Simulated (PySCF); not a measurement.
Ligands exchanged one at a time, Sn SiH3-C2H5. Gas-phase values, no solvent. One relaxed conformer stands for each flexible species; it need not be the lowest. Strings in code marks are SMILES.

Method: PBE-D3(BJ)/def2-TZVP // PBE0-D3(BJ)/def2-SVP run with PySCF 2.14.0. All candidates: neutral, multiplicity 1. Excitations are Tamm–Dancoff values on a coarser integration grid. The basis has no diffuse functions, so Rydberg states are missing or too high.

```json
{
  "HOMO": "-6.43 eV",
  "S1 excitation (TDA)": "5.41 eV",
  "HOMO–LUMO gap": "5.21 eV"
}
```

Question: Name which member has these values.
A. `C[CH2][Sn]([CH2]C)([CH2]C)[CH2]C`
B. `C[CH2][Sn]([SiH3])([SiH3])[SiH3]` (C–C–Sn–Si torsion 58°)
C. `C[CH2][Sn]([SiH3])([SiH3])[CH2]C` (C–C–Sn–Si torsion 63°, Si–Sn–C–C torsion -56°)
D. `[SiH3][Sn]([SiH3])([SiH3])[SiH3]`

Answer: B, `C[CH2][Sn]([SiH3])([SiH3])[SiH3]` (C–C–Sn–Si torsion 58°). The others give `C[CH2][Sn]([SiH3])([SiH3])[CH2]C` (C–C–Sn–Si torsion 63°, Si–Sn–C–C torsion -56°): -6.23 eV, 5.37 eV, 5.29 eV; `[SiH3][Sn]([SiH3])([SiH3])[SiH3]`: -6.63 eV, 5.49 eV, 5.31 eV; `C[CH2][Sn]([CH2]C)([CH2]C)[CH2]C`: -5.87 eV, 5.78 eV, 5.66 eV
